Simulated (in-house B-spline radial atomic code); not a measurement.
Whole-atom quantities along the 47-electron series, configuration [Kr] 4d10 4f1. Computed with a B-spline radial code for spherical atoms: non-relativistic Hartree-Fock, average of the configuration, point nuclei.

For ions that NIST doesn't list, the configuration is carried over from the isoelectronic series.

This level leaves out relativity, spin-orbit splitting included, which matters for heavy ions.

| ion | Z | E/Z² (Eh) | Σ<r²> (bohr²) | n(0)/Z³ (bohr⁻³) | Lamb diamagnetic shielding (ppm) | repulsion over attraction |
| --- | --- | --- | --- | --- | --- | --- |
| Db58+ | 105 | -2.9603 | 1.9871 | 0.72471 | 12103.5 | 0.088305 |
| Sg59+ | 106 | ? | ? | ? | ? | ? |
| Bh60+ | 107 | -2.971 | 1.892 | 0.72512 | 12358.8 | 0.086828 |
| Hs61+ | 108 | -2.9763 | 1.847 | 0.72533 | 12486.4 | 0.086107 |
| Mt62+ | 109 | -2.9814 | 1.8036 | 0.72553 | 12614.1 | 0.085398 |
| Ds63+ | 110 | -2.9865 | 1.7618 | 0.72573 | 12741.7 | 0.084699 |
| Rg64+ | 111 | -2.9915 | 1.7214 | 0.72592 | 12869.3 | 0.084012 |
| Cn65+ | 112 | ? | ? | ? | ? | ? |
| Fl67+ | 114 | -3.0059 | 1.6083 | 0.72648 | 13252.2 | 0.082013 |
| Mc68+ | 115 | ? | ? | ? | ? | ? |
| Lv69+ | 116 | -3.0152 | 1.539 | 0.72685 | 13507.4 | 0.080731 |
| Ts70+ | 117 | -3.0197 | 1.506 | 0.72702 | 13635.1 | 0.080105 |
| Og71+ | 118 | -3.0242 | 1.4741 | 0.7272 | 13762.7 | 0.079488 |

Task: Fill in the row of Sg59+.

Result: E/Z² (Eh): -2.9657; Σ<r²> (bohr²): 1.9387; n(0)/Z³ (bohr⁻³): 0.72492; Lamb diamagnetic shielding (ppm): 12231.2; repulsion over attraction: 0.08756.

Task: Fill in the row of Cn65+.

Result: E/Z² (Eh): -2.9964; Σ<r²> (bohr²): 1.6824; n(0)/Z³ (bohr⁻³): 0.72611; Lamb diamagnetic shielding (ppm): 12996.9; repulsion over attraction: 0.083335.

Task: Fill in the row of Mc68+.

Result: E/Z² (Eh): -3.0106; Σ<r²> (bohr²): 1.573; n(0)/Z³ (bohr⁻³): 0.72667; Lamb diamagnetic shielding (ppm): 13379.8; repulsion over attraction: 0.081367.

Task: With what power of Z does the column «Σ<r²> (bohr²)» change over this range?

Result: A fit of the logarithm of its size against log Z from Z = 105 to 118 has slope -2.56. Unscreened non-relativistic hydrogenic orbitals would give -2.

Cost: 13 timed runs behind this took 0.05 to 0.09 s of wall time each (median 0.08 s), on one thread (processor not recorded).
